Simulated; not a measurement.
Task: Valence configurations of neutral hassium (all share [Rn]). All-electron calculation, Dirac Kohn-Sham, PBEsol, spin-unpolarised, spherical densities, finite nucleus; open shells are shared between the two j in proportion to 2j + 1; Fermi nuclear charge, rms radius 5.97 fm (estimated from 0.836 A^(1/3) + 0.57 fm). Program: a radial shooting solver on a logarithmic mesh with Libxc functionals. Order these by energy: 5f14 6d6 7p2; 5f14 6d6 7s2; 5f13 6d6 7s1 7p2; 5f14 6d5 7s2 7p1; 5f14 6d6 7s1.5 7p0.5; 5f13 6d6 7s2 7p1; 5f13 6d7 7s2; 5f12 6d6 7s2 7p2; 5f11.5 6d7 7s1 7p2.5; 5f11.5 6d6 7s2 7p2.5.

Result: From the lowest, in eV above it: 5f14 6d6 7s2 0.000; 5f14 6d6 7s1.5 7p0.5 3.268; 5f14 6d5 7s2 7p1 4.701; 5f14 6d6 7p2 13.774; 5f13 6d7 7s2 39.378; 5f13 6d6 7s2 7p1 45.024; 5f13 6d6 7s1 7p2 52.763; 5f12 6d6 7s2 7p2 98.614; 5f11.5 6d7 7s1 7p2.5 127.47; 5f11.5 6d6 7s2 7p2.5 128.73. NIST lists [Rn] 5f14 6d6 7s2 as the ground configuration; this level of theory agrees among the configurations tried. The energies are those of spherical spin-averaged densities, not of single terms.

Time and hardware: 10 timed runs behind this needed 0.21 to 0.23 s of wall time each (median 0.22 s), on one thread (processor not recorded).
